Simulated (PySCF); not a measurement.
Quadrupole couplings in `Cl[c-]12->[Hf+]345([Cl])([Cl])([Cl])<-[cH]([cH]->3[cH]->41)[cH]->52`, C$_{5}$H$_{4}$Cl$_{4}$Hf

Cartesian coordinates in Å; atom numbers follow the order of the lines, from 1:
```xyz
14

Hf    0.0738    0.0294   -1.3554
C     0.5295   -0.9860    0.8950
Cl    1.4067   -2.4581    0.9462
C    -0.8774   -0.8740    0.7806
C    -1.1835    0.5081    0.7398
C     0.0290    1.2356    0.8233
C     1.0982    0.3112    0.9150
H    -1.5767   -1.7059    0.7274
H    -2.1799    0.9369    0.6378
H     0.1258    2.3206    0.7983
H     2.1602    0.5381    0.9837
Cl    2.2940    0.0444   -2.1335
Cl   -0.9557    1.8866   -2.3623
Cl   -0.9633   -1.8307   -2.3527
```

Method: field gradients with picture change at PBE0/pcSseg-1 (x2c-TZVPall-2c with s functions decontracted on Hf, pcSseg-1 with s functions decontracted on Cl), two-component X2C with spin–orbit coupling (screened-nuclear two-electron part), gas phase, Gaussian nuclear model, PBE0-D3(BJ)/def2-SVP geometry; PySCF 2.14 with density-fitted X2C routines.

Quadrupole moments (barn): 177Hf 3.37, 35Cl -0.08165. Density functionals give field gradients at transition metals only roughly, most of all for d10 centres.

**Question.** Give Vzz, the asymmetry η and eQq/h.

**Answer.** 
```tsv
nucleus	atoms	Vzz (au)	η	eQq/h (MHz)
177Hf	Hf1	1.352	0.23	1070.7
35Cl	Cl3	4.177	0.08	-80.1
35Cl	Cl12/Cl13/Cl14	0.773	0.39	-14.84
```

**Question.** Where would the pure NQR of 35Cl at Cl3 lie?

**Answer.** I = 3/2: ν = ½|eQq/h|(1 + η²/3)^½ = 40 MHz, an estimate for the free molecule; solids mostly lie some per cent lower.

**Question.** What do the heavy atoms' gradients become without picture change?

**Answer.** 
| atoms | with picture change | without |
| --- | --- | --- |
| Hf1 | 1.352 | 1.417 |

Vzz in au. Without picture change the untransformed operator acts on decoupled orbitals, whose amplitude near the nucleus is too large.

Timing: the PySCF run behind this (14 atoms in its input) took 14 min (wall time) on one thread of Intel Xeon 6975P-C, with a peak memory of 2.9 GiB. The host was shared with other jobs, which can slow a run.
